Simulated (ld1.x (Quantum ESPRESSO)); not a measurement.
**What one change does to a pseudopotential (plutonium, TM semilocal)**

```
Element                 : plutonium
Generator               : ld1.x (Quantum ESPRESSO) 7.5
Type                    : norm-conserving Troullier–Martins (semilocal form)
Functional              : PBE
Relativity              : scalar-relativistic
Frozen core             : [Rn]
Valence charge          : 8
Reference configuration : 5f6 6d0 7s2 7p0
Partial waves           : 7s (bound): rc 3.45 bohr; 6d (bound, empty): rc 2.60 bohr; 5f (bound): rc 1.55 bohr; 7p (bound, empty): rc 3.75 bohr
Local potential         : the p channel
Core correction         : Bessel-smoothed model core inside 1.30 bohr
```

All-electron outer shells of the reference configuration (PBE, scalar-relativistic, ld1.x):

| shell | level (eV) | outermost node (bohr) | outermost maximum (bohr) |
| --- | --- | --- | --- |
| 6s | -49.01 | 0.75 | 1.29 |
| 6p | -22.38 | 0.85 | 1.56 |
| 7s | -3.85 | 1.69 | 3.47 |
| 5f | -1.97 | 0.42 | 0.99 |
| 6d | -1.32 | 1.03 | 2.48 |
| 7p | -0.96 | 2.19 | 5.18 |

Change: wave 7s (bound): rc 3.45 bohr becomes 7s (bound): rc 3.18 bohr.

Cutoffs: the cutoffs (Ry, on a coarse ladder) from which the occupation-weighted sum of valence levels, in a spherical-Bessel basis at the reference potential, stays within 10 and 1 mRy of its value at 400 Ry; they do not see the model core or the augmentation charge, which bear on the density cutoff. Errors are all-electron minus pseudo energies relative to the spin-unpolarised reference configuration.

Problem. How do hardness, ghosts and transferability respond?

Solution. The potential gets neither clearly harder nor softer (110 Ry and 140 Ry → 110 Ry and 140 Ry); the errors of the 7 common tests hardly move; neither file shows a bound ghost. A semilocal file is local in each channel, so a ghost entry of none says nothing of the separable form that plane-wave codes build from it.

| quantity | base | changed |
| --- | --- | --- |
| cutoff, loose | 110 Ry | 110 Ry |
| cutoff, tight | 140 Ry | 140 Ry |
| bound ghosts | none | none |
| error for 5f6 6d0 7s1 7p0, meV [ΔE 6.33 eV] | -16 | -16 |
| error for 5f6 6d0 7s0 7p0, meV [ΔE 18.05 eV] | -90 | -90 |
| error for 5f5 6d0 7s0 7p0, meV [ΔE 39.71 eV] | -772 | -779 |
| error for 5f6 6d0 7s1 7p1, meV [ΔE 3.00 eV] | -11 | -11 |
| error for 5f6 6d1 7s1 7p0, meV [ΔE 2.56 eV] | -9.9 | -9.6 |
| error for 5f6 6d0 7s0 7p1, meV [ΔE 10.23 eV] | -34 | -34 |
| error for 5f5 6d0 7s2 7p0, meV [ΔE 7.16 eV] | -443 | -435 |
| s: phases at 4.06 bohr within 0.05 rad from the reference energy up to (Ry; the scan ends near 5) | 1.2 | 1.1 |
| p: phases at 4.06 bohr within 0.05 rad from the reference energy up to (Ry; the scan ends near 5) | 0.2 | 0.2 |
| d: phases at 4.06 bohr within 0.05 rad from the reference energy up to (Ry; the scan ends near 5) | 1.3 | 1.3 |
| f: phases at 4.06 bohr within 0.05 rad from the reference energy up to (Ry; the scan ends near 5) | 3.3 | 3.3 |

Time and hardware: two timed runs behind this needed 2.8 s of wall time each, on one thread (processor not recorded).
